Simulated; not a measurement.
The numbers below are computed, except where a source is named.
U+, configuration [Rn] 5f3 7s2. Code: a radial shooting solver on a logarithmic mesh with Libxc functionals. Model: Dirac Kohn-Sham, PBEsol, spin-unpolarised, spherical densities, finite nucleus; open shells are shared between the two j in proportion to 2j + 1; Fermi nuclear charge, rms radius 5.8571 fm.

X-ray form factor f0, the Fourier transform of the density (f0(0) = 91):

sin(theta)/lambda (1/angstrom),f0 (electrons)
0.05,89.540
0.1,85.940
0.15,81.540
0.2,77.068
0.25,72.745
0.3,68.660
0.4,61.422
0.5,55.385
0.6,50.244
0.8,41.869
1,35.451
1.25,29.255
1.5,24.355
2,17.733

Timing: the calculation behind this needed 0.42 s (wall time) on one thread (processor not recorded).
